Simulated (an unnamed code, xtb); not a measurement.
Relative energy of two structures of C3H6BBrO

Structure X: `B[C@@H]1OC[C@@H]1Br`, a singlet. Structure Y: a singlet given by its coordinates. Both are isolated molecules in the gas phase, relaxed with PBE0-D3(BJ)/def2-SVP; the shapes shown needn't be the lowest conformers.

X (Å):

```xyz
12

C    -1.4070   -1.3043    0.9013
C    -1.5680   -0.9606   -1.1175
C    -0.7827   -0.2493   -0.0203
B    -0.3208   -2.0620    1.7478
Br    1.1640   -0.4549   -0.1506
O    -1.9786   -1.9867   -0.2295
H     0.1650   -1.4746    2.6848
H    -0.0321   -3.2091    1.5185
H    -2.1966   -0.8685    1.5482
H    -2.4150   -0.3545   -1.4940
H    -0.9835   -1.3331   -1.9742
H    -0.9659    0.8144    0.1668
```

Y (Å):

```yaml
atoms:
  - { symbol: C, position_ang: [-0.8845, -1.1397, 0.5079] }
  - { symbol: C, position_ang: [-1.4176, 0.0206, -0.3191] }
  - { symbol: C, position_ang: [-0.3854, -1.6771, -0.8250] }
  - { symbol: B, position_ang: [-1.4083, -1.8407, 1.7917] }
  - { symbol: Br, position_ang: [0.5571, -0.6618, 1.8458] }
  - { symbol: O, position_ang: [-0.8497, -0.5176, -1.5090] }
  - { symbol: H, position_ang: [-1.1263, -2.9989, 1.9820] }
  - { symbol: H, position_ang: [-2.1876, -1.2534, 2.5020] }
  - { symbol: H, position_ang: [-2.5232, 0.0488, -0.3481] }
  - { symbol: H, position_ang: [-1.0409, 1.0264, -0.0724] }
  - { symbol: H, position_ang: [0.7003, -1.8373, -0.9257] }
  - { symbol: H, position_ang: [-0.9141, -2.5976, -1.1366] }
```

Close contacts (Å): C1–C2 1.52, C1–C3 1.52, C1–B4 1.55, C1–Br5 2.02, C2–O6 1.42, C3–O6 1.42, B4–Br5 2.29, C2–H9 1.11, C2–H10 1.10, C3–H11 1.10, C3–H12 1.11, B4–H7 1.21, B4–H8 1.21.

Energies in hartree; the thermal terms are from GFN2-xTB frequencies at re-optimised GFN2-xTB minima (ideal gas, soft modes damped towards free rotors, one conformer each, 298.15 K, 1 atm) and include the zero-point energy:

```
                               X            Y
E, CCSD(T)/def2-SVP  −2789.483502  −2789.491099
    E, MP2/def2-SVP  −2789.406610  −2789.414629
  E, MP2/def2-TZVPP  −2790.176613  −2790.185522
  zero-point energy      0.085676      0.086033
       H(298 K) − E      0.093156      0.093504
       G(298 K) − E      0.053922      0.054581
```

Q: Correct the CCSD(T) difference for the basis set by the MP2 change, then work out ΔE, ΔE₀, ΔH and ΔG for X → Y in kJ/mol (1 Eh = 2625.50 kJ/mol) and the equilibrium ratio [Y]/[X].

A: 1. Differences Y − X: CCSD(T) −0.007597, MP2 in the small set −0.008019, MP2 in the large set −0.008909 Eh.
2. ΔE = −0.007597 + (−0.008909 − (−0.008019)) = −0.008487 Eh = −22.28 kJ/mol.
3. ΔE₀ = ΔE + ΔZPE = −0.008487 + (+0.000357) Eh = −21.35 kJ/mol.
4. ΔH = ΔE + (+0.000348) Eh = −21.37 kJ/mol.
5. ΔG = ΔE + (+0.000659) Eh = −20.55 kJ/mol, so ΔS = (ΔH − ΔG)/T = −2.7 J/(mol K).
6. kT = 0.9442 mEh, so K = [Y]/[X] = exp(−ΔG/kT) = exp(+8.29) ≈ 4.0 × 10^3.

Structure Y is favoured at this temperature. An error of 4 kJ/mol in ΔG would change K by a factor of 5. Mirror images and further conformers aren't counted.

Other levels gave ΔE = −28.0 (GFN2-xTB); −14.9 (HF/STO-3G, GFN2-xTB geometries); −24.9 (r2SCAN-D4/def2-SVP, GFN2-xTB geometries); −25.1 (PBE0-D3(BJ)/def2-SVP); −6.6 (HF/def2-SVP); −21.1 (MP2/def2-SVP); −19.9 (CCSD(T)/def2-SVP) kJ/mol. The correlated steps freeze 14 core orbitals; the filled d shell of Br is correlated, in a basis made for valence electrons. Programs: unnamed code, xtb 6.7.1.

Wall-clock times with 12 atoms in the input: unnamed code (10 runs), 0.5 to 69 s each. They ran on 2 threads of Intel Xeon Platinum 8259CL (Skylake/Cascade Lake). Each time covers all that its run computed. The hosts were shared, and the unnamed code was a development build.
